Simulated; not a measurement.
Mo(C6H5F)(CO)3 (C₉H₅FMoO₃). The state is a singlet with charge 0. Geometry PBE-D4/def2-SVP, basis def2-TZVP.

```
run  HOMO (eV)  LUMO (eV)
  A      -5.43      -2.58
  B      -6.29      -1.79
  C      -6.41      -1.75
  D      -6.12      -1.97
  E      -5.56      -2.50
  F      -5.70      -2.85
```

In the def2 sets Mo takes a core potential; there is no spin–orbit coupling. B3LYP takes the VWN-RPA correlation. Single mean-field runs in def2-TZVP are fitted with def2-universal-jkfit.

Q: The runs used B3LYP, LDA (SPW92), PBE, PBE0, r2SCAN, r2SCAN0. Estimate which is which.

A: A PBE (0 % exact exchange); B PBE0 (25 % exact exchange); C r2SCAN0 (25 % exact exchange); D B3LYP (20 % exact exchange); E r2SCAN (0 % exact exchange); F LDA (SPW92) (0 % exact exchange). Exact exchange lowers occupied and raises empty levels; among semilocal functionals meta-GGAs tend to open the gap a little, and such runs are hard to tell apart. The gap grows from 2.85 eV (PBE) to 4.66 eV (r2SCAN0).

Run times: 6 timed runs behind this (inputs of 19 atoms) needed 2.9 to 4.5 s of wall time each (median 3.5 s), on one NVIDIA H100 GPU, with 2 threads of AMD EPYC 7R13. Among them: PBE-D4/def2-TZVP single point, 3.8 s. The hosts and some GPUs were shared, and the program was a development build.
